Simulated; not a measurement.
Reactions of CH9GeNSi, SMILES `C[N]([SiH3])[GeH3]`.

Calculated with an electronic-structure code (gas phase, PBE0-D4/def2-TZVP geometries, no zero-point term in ΔE). CCSD(T)/CBS adds triple-zeta CCSD(T) − MP2 to the extrapolated MP2 energy (def2 sets, frozen cores). This one scheme is used for every species. Triplets are unrestricted, without spin–orbit coupling. For Ga, Ge, Se outer-core shells are correlated without core-valence functions, which leaves a few kJ/mol of doubt a bond. Scalar relativity is left out up to krypton. One conformer a species, not always the lowest.

| reaction | CCSD(T)/CBS(def2) (kcal/mol) |
| --- | --- |
| `C[N]([SiH3])[GeH3]` → `C[SiH2][NH][GeH3]` | -20.7 |
| `C[N]([SiH3])[GeH3]` + `[SiH3][SeH]` → `[SiH3][Se][GeH3]` + `CN[SiH3]` | -12.7 |
| `C[N]([SiH3])[GeH3]` + `[OH][Ga]([OH])[OH]` → `[OH][Ga]([OH])[O][SiH3]` + `C[NH][GeH3]` | -10.2 |
| `C[N]([SiH3])[GeH3]` + `[NH2][Al]([NH2])[OH]` → `C[O][Al]([NH2])[NH2]` + `[SiH3][NH][GeH3]` | 5.7 |
| `C[N]([SiH3])[GeH3]` + `[SH][GeH3]` → `[GeH3][S][GeH3]` + `CN[SiH3]` | ? |
| `C[N]([SiH3])[GeH3]` + `CCC` → `C[CH](C)[GeH3]` + `CN[SiH3]` | ? |
| `C[N]([SiH3])[GeH3]` → `CN[SiH3]` + `[GeH2]` | 43.0 |
| `C[N]([SiH3])[GeH3]` → `C[NH][GeH2][SiH3]` | 9.9 |
| `C[N]([SiH3])[GeH3]` + `BC(=C)O` → `BC(=C)[O][GeH3]` + `CN[SiH3]` | -1.7 |
| `C[N]([SiH3])[GeH3]` → `[CH2]` (triplet) + `[SiH3][NH][GeH3]` | ? |

(1) Fill in the missing values. (Estimate.)

Largest T1 diagnostic: 0.014, for `[OH][Ga]([OH])[OH]`.

Results:

(1) Computed: `C[N]([SiH3])[GeH3]` + `[SH][GeH3]` → `[GeH3][S][GeH3]` + `CN[SiH3]`: -9.8 kcal/mol; `C[N]([SiH3])[GeH3]` + `CCC` → `C[CH](C)[GeH3]` + `CN[SiH3]`: +6.7 kcal/mol; `C[N]([SiH3])[GeH3]` → `[CH2]` (triplet) + `[SiH3][NH][GeH3]`: +94.6 kcal/mol.

Wall times of runs on species here (3 to 14 atoms): PBE0-D4/def2-TZVP relaxation (20 runs), 2.4 s to 3 min each on 2 to 4 threads, plus one NVIDIA H100 GPU for one of the runs; PBE0-D4/def2-TZVP vibrational analysis (17 runs), 1.9 s to 12 min each on 2 to 4 threads. They ran on various AMD EPYC, Arm Neoverse and Intel Xeon processors (where recorded). Some hosts and some GPUs were shared, so the times are rough. The program was a development build.
